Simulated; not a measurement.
`BC(=C)[SiH2][SiH3]` + `O[SiH2]S` → `[SiH3][SiH2]O[SiH2]S` + `BC=C`  (ligand exchange at the Si–C bond)

Isolated molecules relaxed with PBE0-D4/def2-TZVP; ΔE leaves out vibrations. CCSD(T)/CBS is the MP2 limit (def2-TZVPP, def2-QZVPP) plus CCSD(T) − MP2 in def2-TZVPP, frozen cores. Functionals use def2-TZVPP. B3LYP here is the variant with VWN-RPA as its local correlation; programs differ in this. One conformer a species, not always the lowest.

CCSD(T)/CBS gives -1.01 eV.

Task: Another level gave -0.92 eV. Which?
A. ωB97X-V/def2-TZVPP
B. B3LYP-D4/def2-TZVPP
C. PBE0/def2-TZVPP
D. PBE/def2-TZVPP

Result: C. PBE0 -0.92, ωB97X-V -1.02, PBE -0.87, B3LYP-D4 -1.06 eV.

Largest T1 diagnostic among the species: 0.013.

In def2-TZVPP, CCSD(T) changes the Hartree–Fock value by +0.22 eV (the triples alone add +0.04 eV) and MP2 changes it by +0.23 eV. From PBE to PBE0 (25 % exact exchange), in def2-TZVPP and without D4, ΔE moves by −0.05 eV.

CCSD(T)/CBS has its own doubt, a few kJ/mol and more with outer-core shells, so smaller differences from it don't rank the levels.

Wall times of runs on species here (7 to 14 atoms): PBE0-D4/def2-TZVPP single point (4 runs), 2 to 6 s each; CCSD(T)/def2-TZVPP single point (4 runs), 16 s to 17 min each. They ran on 2 to 4 threads of AMD EPYC 7571 or Arm Neoverse V1 (where recorded). Some hosts were shared, so the times are rough. The program was a development build.
